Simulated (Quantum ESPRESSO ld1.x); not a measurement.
The run below uses ld1.x (Quantum ESPRESSO 7.5).

```
 &input
    zed=91.0,
    iswitch=1,
    rel=1,
    dft='PBE',
    config='[Ar] 3d1',
    prefix='ld1',
    max_out_wfc=37,
    file_charge='ld1.rho',
 /
```

Output (excerpt):

```
     Program LD1 v.7.5 starts

     --------------------------- All-electron run ----------------------------

     scalar relativistic calculation

     atomic number is 91.00
     dft =PBE   lsd =0 sic =0 latt =0  beta=0.20 tr2=1.0E-14
     Exchange-correlation= PBE
                           (   1   4   3   4   0   0   0)
     mesh =2141 r(mesh) = 100.39782 a.u. xmin = -8.00 dx = 0.00800
     1 Ry =  13.60569312 eV, c = 137.03599908

     n l     nl                  e(Ry)          e(Ha)          e(eV)
     1 0     1S 1( 2.00)     -8753.0076     -4376.5038   -119090.7349
     2 0     2S 1( 2.00)     -1979.5552      -989.7776    -26933.2208
     2 1     2P 1( 6.00)     -1723.0181      -861.5091    -23442.8556
     3 0     3S 1( 2.00)      -770.8677      -385.4339    -10488.1897
     3 1     3P 1( 6.00)      -697.3315      -348.6657     -9487.6780
     3 2     3D 1( 1.00)      -643.9884      -321.9942     -8761.9082

     final scf error:  9.6E-15 reached in  17 iterations

     Etot =  -42165.493023 Ry,  -21082.746512 Ha, -573690.758452 eV

     Ekin =   51259.614082 Ry,   25629.807041 Ha,  697422.578796 eV
     Encl =  -97079.608928 Ry,  -48539.804464 Ha,-1320835.367573 eV
     Eh   =    4134.572738 Ry,    2067.286369 Ha,   56253.727864 eV
     Exc  =    -480.070914 Ry,    -240.035457 Ha,   -6531.697539 eV
```

Run on one thread of a shared host, so times are rough (Intel(R) Xeon(R) Processor @ 2.60GHz): 0.54 s of CPU time, 0.56 s wall, 17 iterations on 2141 mesh points.
